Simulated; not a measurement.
input.yaml

```yaml
crystal:
  lattice:
    - [5.048742, 0.0, 0.0]
    - [0.0, 10.097485, 0.0]
    - [0.0, 0.0, 16.379219]
  atoms:
    - { symbol: H, position: [0.4277868, 0.0, 0.061053] }
    - { symbol: H, position: [0.0722132, 0.0, 0.061053] }
    - { symbol: H, position: [0.9277868, 0.0, 0.061053] }
    - { symbol: H, position: [0.5722132, 0.0, 0.061053] }
    - { symbol: H, position: [0.4277868, 0.25, 0.061053] }
    - { symbol: H, position: [0.0722132, 0.25, 0.061053] }
    - { symbol: H, position: [0.9277868, 0.25, 0.061053] }
    - { symbol: H, position: [0.5722132, 0.25, 0.061053] }
    - { symbol: H, position: [0.4277868, 0.5, 0.061053] }
    - { symbol: H, position: [0.0722132, 0.5, 0.061053] }
    - { symbol: H, position: [0.9277868, 0.5, 0.061053] }
    - { symbol: H, position: [0.5722132, 0.5, 0.061053] }
    - { symbol: H, position: [0.4277868, 0.75, 0.061053] }
    - { symbol: H, position: [0.0722132, 0.75, 0.061053] }
    - { symbol: H, position: [0.9277868, 0.75, 0.061053] }
    - { symbol: H, position: [0.5722132, 0.75, 0.061053] }
    - { symbol: C, position: [0.25, 0.0, 0.0998033] }
    - { symbol: C, position: [0.75, 0.0, 0.0998033] }
    - { symbol: C, position: [0.25, 0.25, 0.0998033] }
    - { symbol: C, position: [0.75, 0.25, 0.0998033] }
    - { symbol: C, position: [0.25, 0.5, 0.0998033] }
    - { symbol: C, position: [0.75, 0.5, 0.0998033] }
    - { symbol: C, position: [0.25, 0.75, 0.0998033] }
    - { symbol: C, position: [0.75, 0.75, 0.0998033] }
    - { symbol: C, position: [0.25, 0.125, 0.1542931] }
    - { symbol: C, position: [0.75, 0.125, 0.1542931] }
    - { symbol: C, position: [0.25, 0.375, 0.1542931] }
    - { symbol: C, position: [0.75, 0.375, 0.1542931] }
    - { symbol: C, position: [0.25, 0.625, 0.1542931] }
    - { symbol: C, position: [0.75, 0.625, 0.1542931] }
    - { symbol: C, position: [0.25, 0.875, 0.1542931] }
    - { symbol: C, position: [0.75, 0.875, 0.1542931] }
    - { symbol: C, position: [0.0, 0.125, 0.2087829] }
    - { symbol: C, position: [0.5, 0.125, 0.2087829] }
    - { symbol: C, position: [0.0, 0.375, 0.2087829] }
    - { symbol: C, position: [0.5, 0.375, 0.2087829] }
    - { symbol: C, position: [0.0, 0.625, 0.2087829] }
    - { symbol: C, position: [0.5, 0.625, 0.2087829] }
    - { symbol: C, position: [0.0, 0.875, 0.2087829] }
    - { symbol: C, position: [0.5, 0.875, 0.2087829] }
    - { symbol: C, position: [0.0, 0.0, 0.2632726] }
    - { symbol: C, position: [0.5, 0.0, 0.2632726] }
    - { symbol: C, position: [0.0, 0.25, 0.2632726] }
    - { symbol: C, position: [0.5, 0.25, 0.2632726] }
    - { symbol: C, position: [0.0, 0.5, 0.2632726] }
    - { symbol: C, position: [0.5, 0.5, 0.2632726] }
    - { symbol: C, position: [0.0, 0.75, 0.2632726] }
    - { symbol: C, position: [0.5, 0.75, 0.2632726] }
    - { symbol: C, position: [0.25, 0.0484534, 0.3116571] }
    - { symbol: C, position: [0.75, 0.0484534, 0.3116571] }
    - { symbol: C, position: [0.25, 0.2015466, 0.3116571] }
    - { symbol: C, position: [0.75, 0.2015466, 0.3116571] }
    - { symbol: C, position: [0.25, 0.5484534, 0.3116571] }
    - { symbol: C, position: [0.75, 0.5484534, 0.3116571] }
    - { symbol: C, position: [0.25, 0.7015466, 0.3116571] }
    - { symbol: C, position: [0.75, 0.7015466, 0.3116571] }
    - { symbol: F, position: [0.75, 0.0014561, 0.3894703] }
    - { symbol: F, position: [0.25, 0.2485439, 0.3894703] }
    - { symbol: F, position: [0.75, 0.2485439, 0.3894703] }
    - { symbol: F, position: [0.25, 0.5014561, 0.3894703] }
    - { symbol: F, position: [0.75, 0.5014561, 0.3894703] }
    - { symbol: F, position: [0.25, 0.7485439, 0.3894703] }
    - { symbol: F, position: [0.75, 0.7485439, 0.3894703] }
    - { symbol: H, position: [0.8942432, 0.519582, 0.4199968] }
basis:
  ecutwfc: 420.0
kpoints:
  mp_grid: { grid: [2, 1, 1] }
hamiltonian:
  xc: pbe
  dispersion: d3bj
  pseudopotentials: { kind: paw, paw: { folder: soft_1 } }
scf:
  occupations: { method: fermi_dirac, width: 0.02 }
  lower_state_search: "off"
relax:
  f_tol: 0.03
  max_steps: 60
  adjacent_minimum: "off"
  constraints:
    - { sites: [0, 1, 2, 3, 4, 5, 6, 7, 8, 9, 10, 11, 12, 13, 14, 15, 16, 17, 18, 19, 20, 21, 22, 23, 24, 25, 26, 27, 28, 29, 30, 31] }
output:
  write_density: true
  write_potential: true
  elf: true
  volumetric_format: npy
```

Run as:

```bash
$ dft run input.yaml --threads 2 --pin off --max-ram 5120MiB --backend cpu --events-out ev --progress --plain --runs-dir out
```

Hardware: 2 threads of AMD EPYC 7R13 Processor (Zen 3) (shared host).

Problem. Roughly how long does this run take, and how much memory?

Solution. 3.3 min, with a peak of 1.8 GiB, for 21 ionic steps.
